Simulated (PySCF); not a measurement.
B(H)2(F)(SH2) (BFH₄S), SMILES FB.S (of its parts, which are bonded in the computed structure), neutral, multiplicity 1. Atoms are numbered in the order given.

```xyz
7

B     -0.6916     1.1146     0.0000
H     -1.2651     1.0309     1.0456
H     -1.2651     1.0309    -1.0456
F      0.5175     1.7095     0.0000
S     -0.0282    -1.2926     0.0000
H      0.8906    -1.1690     0.9726
H      0.8906    -1.1690    -0.9726
```
Charge 0, spin multiplicity 1.

Geometry: B3LYP-D3(BJ)/def2-TZVP.

Level of theory: PySCF with B3LYP-D3(BJ)/def2-TZVP.

Frequencies are harmonic and unscaled.

| mode | ν (cm⁻¹) | IR (km/mol) | Raman (Å⁴/amu) | depolarisation | moving atoms (share of kinetic energy) |
|---|---|---|---|---|---|
| 1 | 82 | 31.5 | 0.4 | 0.55 | S 46 %, B 32 %, F 19 % |
| 2 | 114 | 12.9 | 0.1 | 0.75 | H 87 % |
| 3 | 200 | 49.4 | 0.4 | 0.55 | H 36 %, F 33 %, B 29 % |
| 4 | 305 | 1.2 | 1.4 | 0.75 | H 100 % |
| 5 | 404 | 1.0 | 3.9 | 0.72 | H 71 %, B 13 %, F 9 % |
| 6 | 686 | 0.0 | 8.3 | 0.75 | H 93 % |
| 7 | 1003 | 37.9 | 2.5 | 0.75 | H 75 %, B 19 % |
| 8 | 1050 | 336.3 | 2.6 | 0.29 | H 80 %, B 17 % |
| 9 | 1118 | 39.2 | 5.6 | 0.41 | H 44 %, F 32 %, B 24 % |
| 10 | 1214 | 0.4 | 12.5 | 0.75 | H 97 % |
| 11 | 1293 | 125.5 | 3.9 | 0.34 | H 56 %, B 37 % |
| 12 | 2555 | 82.0 | 160.5 | 0.05 | H 96 % |
| 13 | 2637 | 183.0 | 47.7 | 0.75 | H 88 %, B 12 % |
| 14 | 2679 | 2.0 | 122.1 | 0.08 | H 97 % |
| 15 | 2692 | 0.2 | 67.7 | 0.75 | H 97 % |
